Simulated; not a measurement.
Start from `[CH3][Sn]([CH3])([F])[F]` and change one atom or group to get `[CH3][Sn]([F])([F])[I]`.

PBE0-D4/def2-TZVP geometries, multiplicity 1.

Elements past krypton have def2 core potentials.  Spin–orbit coupling is left out; it splits and shifts lone-pair levels of the heavy atoms by tenths of an eV.

| property | `[CH3][Sn]([CH3])([F])[F]` |
| --- | --- |
| ideal-gas entropy at 298 K and 1 bar (rigid rotor, harmonic PBE0-D4/def2-TZVP) / J/(mol·K) | 393 |
| LUMO energy (ωB97M-V/def2-TZVPP) / eV | 1.25 |
| size of the dipole moment (B3LYP/def2-TZVPP) / D | 4.31 |
| LUMO energy (PBE0/def2-TZVPP) / eV | -0.49 |
| LUMO energy (B3LYP/def2-TZVPP) / eV | -0.86 |
| HOMO–LUMO gap (PBE0/def2-TZVPP) / eV | 8.23 |

Q: What does the change do to each property? (Best estimate.)

A: The calculation gave: 
| property | `[CH3][Sn]([F])([F])[I]` | shift |
| --- | --- | --- |
| ideal-gas entropy at 298 K and 1 bar (rigid rotor, harmonic PBE0-D4/def2-TZVP) / J/(mol·K) | 403 | 10 |
| LUMO energy (ωB97M-V/def2-TZVPP) / eV | -0.23 | -1.48 |
| size of the dipole moment (B3LYP/def2-TZVPP) / D | 3.88 | -0.43 |
| LUMO energy (PBE0/def2-TZVPP) / eV | -2.17 | -1.68 |
| LUMO energy (B3LYP/def2-TZVPP) / eV | -2.46 | -1.60 |
| HOMO–LUMO gap (PBE0/def2-TZVPP) / eV | 6.09 | -2.14 |

With PBE0 the HOMO rises by 0.47 eV and the LUMO falls by 1.68 eV, so the gap narrows by about 2.15 eV. PBE moves the HOMO by 0.32 eV and ωB97M-V by 0.50 eV. The zero-point energy changes by -92.6 kJ/mol with -9 modes. Dipoles are sizes alone; their direction can turn. Modes under 60 cm⁻¹, often nearly free rotors, make the harmonic entropy too high.

B3LYP here is the variant with VWN-RPA as its local correlation; programs differ in this.

Positive LUMOs are unbound, so they and the gaps depend on the basis.

Wall times of runs on species here (8 to 11 atoms): PBE0-D4/def2-TZVPP single point (2 runs), 2.7 to 3.1 s each; B97M-V/def2-TZVPP single point (2 runs), 7 to 9.5 s each; wB97M-V/def2-TZVPP single point (2 runs), 9.5 to 12 s each; PBE0-D4/def2-TZVP relaxation (2 runs), 22 to 30 s each; PBE0-D4/def2-TZVP vibrational analysis (2 runs), 2.1 to 2.6 min each. They ran on 4 threads of Arm Neoverse V2 (where recorded). Some hosts were shared, and the program was a development build.
